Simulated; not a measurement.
Program: an electronic-structure code. Geometries: PBE0-D4/def2-TZVP. ΔE: electronic, gas phase. CCSD(T)/CBS adds triple-zeta CCSD(T) − MP2 to the extrapolated MP2 energy (def2 sets, frozen cores). Functionals use def2-TZVPP. Elements past krypton have def2 core potentials. For Br, Sn outer-core shells are correlated without core-valence functions, which leaves a few kJ/mol of doubt a bond. Scalar relativity is left out up to krypton. One conformer a species, not always the lowest.

Reaction (formal exchange of groups at the Si–Sn bond): `O=C[SiH2][SnH2][OH]` + `CBr` → `C[SiH2]C=O` + `[OH][SnH2][Br]`

`O=C[SiH2][SnH2][OH]`:

Z-matrix (Å, degrees):
```
Si
C 1 1.935
Sn 1 2.573 2 104.4
H 1 1.489 2 106.5 3 -120.9
H 1 1.490 2 107.9 3 123.5
O 2 1.207 1 122.3 3 8.9
H 2 1.115 1 119.0 3 -171.5
O 3 1.967 1 104.5 2 -35.0
H 3 1.712 1 111.7 2 82.8
H 3 1.703 1 115.4 2 -149.4
H 8 0.964 3 109.1 1 36.9
```

`CBr`:

```xyz
5

C     0.101   -0.123   -0.095
Br   -0.949    1.159    0.900
H     0.887    0.418   -0.613
H    -0.558   -0.620   -0.802
H     0.519   -0.834    0.611
```

`C[SiH2]C=O`:

Cartesian coordinates in Å:
```
C -0.184 -1.364 0.439
Si 0.706 0.209 -0.001
C -0.570 1.535 -0.569
O -1.754 1.308 -0.612
H -0.741 -1.738 -0.423
H -0.898 -1.182 1.245
H 0.516 -2.136 0.763
H 1.672 0.030 -1.122
H 1.453 0.791 1.149
H -0.200 2.546 -0.869
```

`[OH][SnH2][Br]`:

Z-matrix (Å, degrees):
```
Sn
Br 1 2.480
O 1 1.953 2 107.1
H 1 1.694 2 109.5 3 113.3
H 1 1.702 2 106.5 3 -118.3
H 3 0.960 1 113.5 2 -51.4
```

CCSD(T)/CBS gives -142.2 kJ/mol.

Problem. Another level gave -126.2 kJ/mol. Which?
A. r2SCANh/def2-TZVPP
B. PBE0-D4/def2-TZVPP
C. LDA (SPW92)/def2-TZVPP
D. HF/def2-TZVPP

Solution. C. LDA (SPW92) -126.2, PBE0-D4 -135.1, r2SCANh -144.8, HF/def2-TZVPP -162.8 kJ/mol.

Problem. What do rigid-rotor, harmonic-oscillator terms from PBE0-D4/def2-TZVP frequencies (298.15 K, 1 bar) make of the CCSD(T)/CBS value? (Best estimate.)

Solution. The calculation gave: ΔZPE = -1.9 kJ/mol, ΔH = -144.2 kJ/mol, ΔS = 11 J/(mol·K), ΔG = -147.4 kJ/mol. Modes under 50 cm⁻¹ make the entropy rough.

Largest T1 diagnostic among the species: 0.015.

Leaving LDA and LC-ωPBE aside and taking each functional with its dispersion term where it has one, the values, not all of them listed here, spread over 20.0 kJ/mol, from BHLYP-D4 to revPBE-D4. The D4 term adds +3.9 kJ/mol with B3LYP and +2.2 kJ/mol with PBE0; it sums over pairs of atoms, weighted by their polarisabilities, and B3LYP, whose exchange is more repulsive, gets the larger term.

CCSD(T)/CBS has its own doubt, a few kJ/mol and more with outer-core shells, so smaller differences from it don't rank the levels.

B3LYP here is the variant with VWN-RPA as its local correlation; programs differ in this.

Wall-clock times of runs on species here (5 to 11 atoms): revPBE-D4/def2-TZVPP single point (4 runs), 1.3 to 2.5 s each; PBE-D4/def2-TZVPP single point (4 runs), 1.7 to 3 s each; PBE0-D4/def2-TZVPP single point (4 runs), 1.7 to 3.4 s each; BHLYP-D4/def2-TZVPP single point (4 runs), 1.8 to 3.6 s each; CCSD(T)/def2-TZVPP single point (4 runs), 6 s to 4.6 min each; PBE0-D4/def2-TZVP vibrational analysis (4 runs), 26 s to 2.8 min each. They ran on 2 to 4 threads of Arm Neoverse V2 (where recorded). Some hosts were shared, so the times are rough. The program was a development build.
